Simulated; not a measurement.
Reactions of F₂H₃N₂Nb, SMILES `[NH]=[Nb]([NH2])([F])[F]`.

Calculated with an electronic-structure code (gas phase, PBE0-D4/def2-TZVP geometries, no zero-point term in ΔE). CCSD(T)/CBS is the MP2 limit (def2-TZVPP, def2-QZVPP) plus CCSD(T) − MP2 in def2-TZVPP, frozen cores. This one scheme is used for every species. DFT in def2-TZVPP. def2 core potentials past Kr. For Nb outer-core shells are correlated without core-valence functions, which leaves a few kJ/mol of doubt a bond. One conformer a species, not always the lowest.

| reaction | CCSD/CBS(def2) (eV) | revPBE-D4 (eV) | HF/CBS(def2) (eV) | CCSD(T)/CBS(def2) (eV) |
| --- | --- | --- | --- | --- |
| `[NH]=[Nb]([NH2])([F])[F]` + NH₃ → `[NH]=[Nb]([NH2])([NH2])[F]` + H–F | 0.87 | 0.94 | 1.05 | 0.84 |
| `[NH]=[Nb]([NH2])([F])[F]` + HCl → `[NH]=[Nb]([NH2])([F])[Cl]` + H–F | -0.03 | 0.04 | 0.07 | -0.07 |
| `[NH]=[Nb]([NH2])([F])[F]` + CH₄ → `[CH3][Nb](=[NH])([F])[F]` + NH₃ | 1.09 | 1.12 | 1.15 | 1.10 |
| `[NH]=[Nb]([NH2])([F])[F]` + CH₄ → `[CH3][Nb](=[NH])([NH2])[F]` + H–F | 1.87 | 1.97 | 2.13 | 1.85 |
| `[NH]=[Nb]([NH2])([F])[F]` + H–F → `[NH]=[Nb]([F])([F])[F]` + NH₃ | -0.68 | -0.77 | -0.87 | -0.66 |
| `[NH]=[Nb]([NH2])([F])[F]` + H₂O → `[NH]=[Nb]([NH2])([OH])[F]` + H–F | 0.36 | 0.40 | 0.44 | 0.35 |

Largest T1 diagnostic: 0.021, for `[NH]=[Nb]([F])([F])[F]`.

Wall times of runs on species here: CCSD(T)/def2-TZVPP single point (12 runs), 0.25 s to 6.6 min each. They ran on 2 to 4 threads of various AMD EPYC, Arm Neoverse and Intel Xeon processors (where recorded), plus one NVIDIA H100 GPU for one of the runs. Some shared hosts and GPUs; development build.
